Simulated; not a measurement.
Reaction (substitution at a C–Al bond): `C=[C]([AlH2])[SiH2]O` + H–F → `C=C(F)[SiH2]O` + `[AlH3]`

Calculated with an electronic-structure code (gas phase, PBE0-D4/def2-TZVP geometries, no zero-point term in ΔE). CCSD(T)/CBS is the MP2 limit (def2-TZVPP, def2-QZVPP) plus CCSD(T) − MP2 in def2-TZVPP, frozen cores. This one scheme is used for every species. Functionals use def2-TZVPP. B3LYP here is the variant with VWN-RPA as its local correlation; programs differ in this. One conformer a species, not always the lowest.

```csv
level,ΔE (kJ/mol),difference from CCSD(T)/CBS
PBE-D4,84.2,-19.0
PBE0-D4,91.0,-12.2
B3LYP-D4,84.4,-18.8
ωB97X-V,80.8,-22.4
ωB97M-V,87.3,-15.9
PBE,78.4,-24.8
r2SCAN,82.2,-21.0
PBE0,85.9,-17.3
B3LYP,75.0,-28.2
MP2/def2-TZVPP,112.1,8.9
SCS-MP2/def2-TZVPP,100.5,-2.7
CCSD/def2-TZVPP,95.8,-7.4
HF/def2-QZVPP,76.0,-27.2
MP2/def2-QZVPP,115.0,11.8
HF/CBS(def2),76.0,-27.2
CCSD/CBS(def2),100.7,-2.5
CCSD(T)/CBS,103.2,0
```

Largest T1 diagnostic among the species: 0.012.

The D4 term adds +9.4 kJ/mol with B3LYP and +5.2 kJ/mol with PBE0; it sums over pairs of atoms, weighted by their polarisabilities, and B3LYP, whose exchange is more repulsive, gets the larger term. In def2-TZVPP, CCSD(T) changes the Hartree–Fock value by +22.7 kJ/mol (the triples alone add +2.5 kJ/mol) and MP2 changes it by +36.4 kJ/mol. From PBE to PBE0 (25 % exact exchange), in def2-TZVPP and without D4, ΔE moves by +7.4 kJ/mol.

CCSD(T)/CBS has its own doubt, a few kJ/mol and more with outer-core shells, so smaller differences from it don't rank the levels.

Wall times of runs on species here (2 to 12 atoms): B97M-V/def2-TZVPP single point (3 runs), 0.45 to 11 s each; B3LYP-D4/def2-TZVPP single point (4 runs), 0.25 to 5.5 s each; wB97M-V/def2-TZVPP single point (4 runs), 0.55 to 13 s each; CCSD(T)/def2-TZVPP single point (4 runs), 0.25 s to 2.6 min each. They ran on 2 to 4 threads of Arm Neoverse V1 (where recorded). Some hosts were shared, so the times are rough. The program was a development build.
